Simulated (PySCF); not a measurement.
Molecule: [Ti(CH3)3Cl] ([CH3][Ti]([CH3])([CH3])[Cl], C$_{3}$H$_{9}$ClTi).

Geometry (Å), atoms numbered from 1 in this order:
```xyz
14

C    -0.9739    1.5765   -0.4057
Ti    0.0720    0.1256    0.5779
C     1.8539   -0.0577   -0.3971
C    -0.9420   -1.6195    0.2872
Cl    0.3336    0.5547    2.7193
H    -1.1071    1.2505   -1.4528
H    -1.9635    1.7180    0.0611
H    -0.4212    2.5310   -0.3880
H     2.5235   -0.7477    0.1434
H     1.6556   -0.4536   -1.4090
H     2.3369    0.9310   -0.4798
H    -1.1657   -1.7354   -0.7875
H    -1.8841   -1.6087    0.8612
H    -0.3193   -2.4656    0.6256
```

Geometry PBE0-D3(BJ)/def2-SVP throughout; GIAO in PySCF 2.14, gas phase, one conformer, non-relativistic; equivalent atoms averaged; basis pcSseg-1.

Task: How do the absolute shieldings σ depend on the functional? (ppm; last column core-seconds on shared hosts with different chips, so compare them loosely)

Result: 
| functional | kind | C1/C3/C4 | Ti2 | Cl5 | H6/H7/H8/H9/H10/H11/H12/H13/H14 | core-s |
| --- | --- | --- | --- | --- | --- | --- |
| HF | Hartree–Fock | 118.4 | -1561.0 | 503.7 | 30.14 | 7.8 |
| LDA | LDA | 97.9 | -2338.0 | 124.2 | 28.27 | 18 |
| PBE | GGA | 106.4 | -2174.3 | 194.1 | 28.89 | 22 |
| BLYP | GGA | 102.0 | -2194.2 | 167.7 | 29.13 | 22 |
| BP86 | GGA | 104.6 | -2195.3 | 187.1 | 28.92 | 23 |
| OPBE | GGA | 115.5 | -2129.1 | 253.5 | 28.95 | 22 |
| KT2 | GGA | 111.9 | -2122.1 | 234.0 | 28.90 | 22 |
| KT3 | GGA | 115.0 | -2091.6 | 257.4 | 29.16 | 22 |
| B97-D | GGA | 105.7 | -2258.2 | 193.5 | 29.10 | 22 |
| B3LYP | global hybrid | 102.0 | -2185.3 | 241.6 | 29.22 | 15 |
| PBE0 | global hybrid | 106.8 | -2134.3 | 284.0 | 29.06 | 55 |
| mPW1PW91 | global hybrid | 105.3 | -2152.2 | 279.9 | 29.11 | 16 |
| WP04 | global hybrid | 94.0 | -2325.1 | 215.8 | 29.46 | 19 |
| B97-2 | global hybrid | 107.9 | -2170.8 | 283.2 | 29.17 | 18 |
| BHandHLYP | global hybrid | 104.6 | -2047.3 | 343.1 | 29.45 | 19 |
| CAM-B3LYP | range-separated hybrid | 104.7 | -2198.0 | 290.5 | 29.22 | 26 |
| wB97X-D | range-separated hybrid | 108.6 | -2162.2 | 314.9 | 29.23 | 25 |
| LC-wPBE | range-separated hybrid | 112.9 | -2167.5 | 364.0 | 29.25 | 35 |

Task: Which nucleus moves most, in ppm?

Result: Ti2 (Ti bonded to 3 C, Cl): from -2338.0 ppm with LDA to -1561.0 ppm with HF. The smallest spread is 1.87 ppm, at H6/H7/H8/H9/H10/H11/H12/H13/H14. Proton shifts span only some 12 ppm, so a few tenths of a ppm matter as much there as several ppm in carbon.

Hardware for the timed runs behind this: one thread of various Arm Neoverse and Intel Xeon processors. The machines were shared with other jobs.
